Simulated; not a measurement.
Computed with an electronic-structure code on PBE0-D4/def2-TZVP structures; ΔE is electronic, products minus reactants. CCSD(T)/CBS is the MP2 limit (def2-TZVPP, def2-QZVPP) plus CCSD(T) − MP2 in def2-TZVPP, frozen cores. This one scheme is used for every species. DFT in def2-TZVPP. B3LYP here is the variant with VWN-RPA as its local correlation; programs differ in this. Elements past krypton have def2 core potentials. For Ga, I outer-core shells are correlated without core-valence functions, which leaves a few kJ/mol of doubt a bond. Scalar relativity is left out up to krypton. One conformer a species, not always the lowest.

Reaction (hydrogenolysis of a Ga–C bond): `[I][GaH][CH]1CO1` + H₂ → `[GaH2][I]` + `C1CO1`

CCSD(T)/CBS gives -6.3 kcal/mol.

Task: Another level gave -11.1 kcal/mol. Which?
A. PBE0/def2-TZVPP
B. HF/def2-TZVPP
C. B3LYP/def2-TZVPP
D. B3LYP-D4/def2-TZVPP

Result: C. B3LYP -11.1, B3LYP-D4 -7.7, PBE0 -10.1, HF/def2-TZVPP -16.6 kcal/mol.

Largest T1 diagnostic among the species: 0.012.

From BLYP to BHLYP (50 % exact exchange), in def2-TZVPP and without D4, ΔE moves by −2.7 kcal/mol. The D4 term adds +3.4 kcal/mol with B3LYP and +1.9 kcal/mol with PBE0; it sums over pairs of atoms, weighted by their polarisabilities, and B3LYP, whose exchange is more repulsive, gets the larger term. In def2-TZVPP, CCSD(T) changes the Hartree–Fock value by +9.4 kcal/mol (the triples alone add +1.7 kcal/mol) and MP2 changes it by +11.5 kcal/mol.

CCSD(T)/CBS has its own doubt, a few kJ/mol and more with outer-core shells, so smaller differences from it don't rank the levels.

Wall-clock times of runs on species here (2 to 9 atoms): CCSD(T)/def2-QZVPP single point, 0.15 s on 2 threads; B3LYP-D4/def2-TZVPP single point (4 runs), 0.1 to 7 s each on 2 to 4 threads; CCSD(T)/def2-TZVPP single point (4 runs), 0.1 s to 6.7 min each on 2 to 4 threads; PBE0-D4/def2-TZVP vibrational analysis (4 runs), 0.15 s to 3.2 min each on 2 to 4 threads. The processor was Arm Neoverse V1 (where recorded). Some hosts were shared with other jobs. The program was a development build.
